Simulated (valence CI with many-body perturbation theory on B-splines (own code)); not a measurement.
## Fl LXXVI: calculated level list

Method: valence CI with perturbative core correlation (CI+MBPT): three valence electrons over a frozen Dirac-Fock core [Kr], a basis of 7 s, 7 p, 8 d, 6 f, 4 g, 1 h functions for each j, with the one-electron correlation potential Σ1, the two-electron term Σ2, the three-electron term Σ3, Breit, model QED; selected CI, second order for the rest, scaled by the run's own slope (own B-spline code, finite nucleus).

The last digits are not significant, and no measured levels were compared; by estimate large intervals hold to a few tenths of a per cent, small ones and those within an open d or f shell to about a per cent. Excitations out of the core, of the other parity, are not computed and may begin above about 258 eV (a cautious bound); beyond it only levels of the ground parity were kept, without lifetimes. The start configuration was taken from a lighter ion of the sequence.

Levels 1 to 16 of 16, with energies above the lowest level, (4d3/2^3) J=3/2. "Leading %" is the weight of the configuration and term that name the level; weights of strongly mixed levels are sums over their largest components and can fall short. In the jj column 3d3/2^4 stands for four electrons in 3d with j = 3/2.

```csv
No.,Configuration,Term,J,E (eV),Leading %,Leading jj,Second component
1,4d3,2D,3/2,0.00,44,4d3/2^3 (100 %),37 % 4d3 4F
2,4d3,4F,5/2,168.60,77,4d3/2^2 4d5/2 (100 %),20 % 4d3 2D
3,4d3,4P,3/2,172.35,38,4d3/2^2 4d5/2 (100 %),35 % 4d3 4F
4,4d3,2H,9/2,175.77,51,4d3/2^2 4d5/2 (100 %),40 % 4d3 2G
5,4d3,2G,7/2,176.45,51,4d3/2^2 4d5/2 (100 %),26 % 4d3 2F
6,4d3,4P,1/2,176.46,55,4d3/2^2 4d5/2 (100 %),45 % 4d3 2P
7,4d3,2D,5/2,194.26,55,4d3/2^2 4d5/2 (100 %),25 % 4d3 2F
8,4d3,4F,7/2,343.27,75,4d3/2 4d5/2^2 (100 %),23 % 4d3 2G
9,4d3,4F,9/2,347.29,46,4d3/2 4d5/2^2 (100 %),39 % 4d3 2H
10,4d3,4P,3/2,350.36,39,4d3/2 4d5/2^2 (100 %),35 % 4d3 2D
11,4d3,4P,5/2,352.55,50,4d3/2 4d5/2^2 (100 %),29 % 4d3 2D
12,4d3,2P,1/2,352.64,55,4d3/2 4d5/2^2 (100 %),45 % 4d3 4P
13,4d3,2H,11/2,353.84,100,4d3/2 4d5/2^2 (100 %),
14,4d3,2F,7/2,359.85,72,4d3/2 4d5/2^2 (100 %),26 % 4d3 2G
15,4d3,2F,5/2,360.61,48,4d3/2 4d5/2^2 (100 %),40 % 4d3 2D
16,4d3,2D,3/2,375.15,86,4d3/2 4d5/2^2 (100 %),10 % 4d3 2P
```

The ionisation energy to 4d2 3F_2 of the next ion comes out as 5985.3 eV. All 16 levels together are meant to be complete up to 258.22 eV.

Run time: the run behind this took 27 s (wall time) on one thread of Intel Xeon at 2.3 GHz. The host was shared with other jobs.
